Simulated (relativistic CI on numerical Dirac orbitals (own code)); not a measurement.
## Calculated levels, Cf79+

Computed by Dirac-Coulomb-Breit CI, KLI orbitals optimised for each configuration, a model potential for QED, unscaled Slater integrals (own radial code, finite nucleus).

Configurations in the expansion (outside the closed core [Ne]): 3s2 3p6 3d, 3s2 3p5 3d2, 3s 3p6 3d2, 3s2 3p6 4s, 3s2 3p6 4p, 3s2 3p6 4d, 3s2 3p5 3d 4s, 3s2 3p6 4f, 3s2 3p5 3d 4p, 3p6 3d3, 3p5 3d4, 3p5 3d3 4s. Double excitations out of closed p, d and f shells are left out; levels of such configurations are missing from the list, as are those of other unlisted configurations, and high levels can miss mixing partners. These lack a partner that the ground configuration has and come out too high: 3s2 3p5 3d 4p.

The lowest level is 3s2 3p6 3d 2D_3/2, with 100 % of that term; Hund's rules for 3s2 3p6 3d give 2D with J = 3/2, in agreement.

| No. | Configuration | Term | J | E (eV) | % | Next component (%) | Landé g |
| --- | --- | --- | --- | --- | --- | --- | --- |
| 1 | 3s2 3p6 3d | 2D | 3/2 | 0.00 | 100 |  | 0.775 |
| 2 | 3s2 3p6 3d | 2D | 5/2 | 284.72 | 100 |  | 1.177 |
| 3 | 3p5 3d2(3F) | 4D° | 3/2 | 368.50 | 34 | 27 4F° | 0.919 |
| 4 | 3p5 3d2(3F) | 4D° | 1/2 | 375.45 | 75 | 22 2P° | 0.179 |
| 5 | 3p5 3d2(3F) | 4F° | 5/2 | 378.56 | 31 | 24 2D° | 0.981 |
| 6 | 3p5 3d2(3F) | 2G° | 7/2 | 379.88 | 36 | 28 2F° | 1.001 |
| 7 | 3p5 3d2(1S) | 2P° | 3/2 | 417.14 | 37 | 18 4P° | 1.297 |
| 8 | 3p5 3d2(3F) | 4D° | 5/2 | 643.78 | 48 | 23 2F° | 1.223 |
| 9 | 3p5 3d2(3F) | 4G° | 9/2 | 648.36 | 69 | 21 2G° | 1.149 |
| 10 | 3p5 3d2(3F) | 4F° | 7/2 | 654.56 | 49 | 24 4D° | 1.207 |
| 11 | 3p5 3d2(3F) | 4D° | 3/2 | 661.37 | 49 | 33 2D° | 1.085 |
| 12 | 3p5 3d2(3P) | 4P° | 5/2 | 663.20 | 40 | 29 2F° | 1.209 |
| 13 | 3p5 3d2(1G) | 2H° | 11/2 | 663.30 | 76 | 24 4G° | 1.110 |
| 14 | 3p5 3d2(3F) | 2G° | 7/2 | 666.36 | 42 | 30 2F° | 1.081 |
| 15 | 3p5 3d2(3P) | 2S° | 1/2 | 677.45 | 36 | 29 4P° | 1.601 |
| 16 | 3p5 3d2(1G) | 2F° | 7/2 | 683.08 | 36 | 35 2G° | 1.096 |
| 17 | 3p5 3d2(3P) | 4D° | 5/2 | 685.86 | 50 | 38 2D° | 1.242 |
| 18 | 3p5 3d2(1G) | 2G° | 9/2 | 689.37 | 65 | 21 2H° | 1.077 |
| 19 | 3p5 3d2(3P) | 4S° | 3/2 | 691.91 | 38 | 29 2D° | 1.454 |
| 20 | 3p5 3d2(3F) | 2D° | 3/2 | 718.47 | 48 | 23 4F° | 0.864 |
| 21 | 3p5 3d2(1G) | 2F° | 5/2 | 726.03 | 81 | 12 2D° | 0.876 |
| 22 | 3p5 3d2(3P) | 2P° | 1/2 | 734.21 | 74 | 20 4D° | 0.610 |
| 23 | 3p5 3d2(3F) | 4G° | 11/2 | 931.35 | 76 | 24 2H° | 1.206 |
| 24 | 3p5 3d2(1D) | 2D° | 5/2 | 944.54 | 53 | 19 2F° | 1.192 |
| 25 | 3p5 3d2(3F) | 4F° | 9/2 | 947.05 | 52 | 41 2G° | 1.191 |
| 26 | 3p5 3d2(1D) | 2F° | 7/2 | 952.95 | 51 | 41 4D° | 1.221 |
| 27 | 3p5 3d2(1D) | 2P° | 1/2 | 964.12 | 60 | 26 2S° | 1.081 |
| 28 | 3p5 3d2(3F) | 2F° | 7/2 | 984.10 | 47 | 32 4D° | 1.166 |
| 29 | 3p5 3d2(1S) | 2P° | 3/2 | 998.32 | 51 | 27 2D° | 1.259 |
| 30 | 3p5 3d2(3F) | 2D° | 5/2 | 1012.98 | 58 | 15 2F° | 1.153 |
| 31 | 3p5 3d2(1S) | 2P° | 3/2 | 1015.43 | 62 | 13 2D° | 1.267 |
| 32 | 3p5 3d2(3F) | 4G° | 5/2 | 1767.57 | 49 | 39 2F° | 0.739 |
| 33 | 3p5 3d2(1S) | 2P° | 1/2 | 1831.89 | 53 | 34 4D° | 0.629 |
| 34 | 3p5 3d2(3F) | 2D° | 3/2 | 1835.68 | 49 | 28 4F° | 0.791 |
| 35 | 3p5 3d2(3F) | 4G° | 7/2 | 2041.92 | 50 | 22 2G° | 0.995 |
| 36 | 3p5 3d2(3F) | 2D° | 5/2 | 2045.45 | 25 | 23 4F° | 1.041 |
| 37 | 3p5 3d2(3P) | 4D° | 3/2 | 2054.40 | 40 | 26 2D° | 1.132 |
| 38 | 3p5 3d2(3P) | 4P° | 1/2 | 2059.23 | 49 | 28 4D° | 1.751 |
| 39 | 3p5 3d2(1G) | 2H° | 9/2 | 2061.49 | 56 | 31 2G° | 0.990 |
| 40 | 3p5 3d2(3F) | 2D° | 5/2 | 2101.62 | 33 | 25 4D° | 1.123 |
| 41 | 3p5 3d2(1G) | 2F° | 7/2 | 2107.24 | 53 | 28 2G° | 1.084 |
| 42 | 3p5 3d2(3P) | 2P° | 3/2 | 2116.43 | 39 | 22 4D° | 1.313 |
| 43 | 3s 3d2(3F) | 4F | 3/2 | 2119.11 | 72 | 24 2D | 0.509 |
| 44 | 3s 3d2(3F) | 4F | 5/2 | 2133.44 | 36 | 32 2F | 1.020 |
| 45 | 3s 3d2(3P) | 4P | 1/2 | 2164.71 | 48 | 36 2S | 2.058 |

Energies count from the lowest computed level; ° marks odd parity. Percentages are summed over parent terms; the parents shown are those of the largest component, closed shells are left out there.

The mean weight of the leading LS term, summed over parents, in these 45 levels is 53 %, and that of the leading jj configuration (from the same eigenvectors) 100 %, so jj coupling describes them better and the LS labels are nominal.

At this charge energies of transitions that change n are usually good to better than 1 %, and those within a shell (Δn = 0) to a few per cent.

LS names give the leading component of a level, which can be under half, so a name can repeat, a term be missing and a line seem to break the LS rules.

Time and hardware: the run behind this took 0.58 s of wall time on one thread of Intel Xeon Platinum 8375C (Ice Lake). The host was shared, so the time is rough.
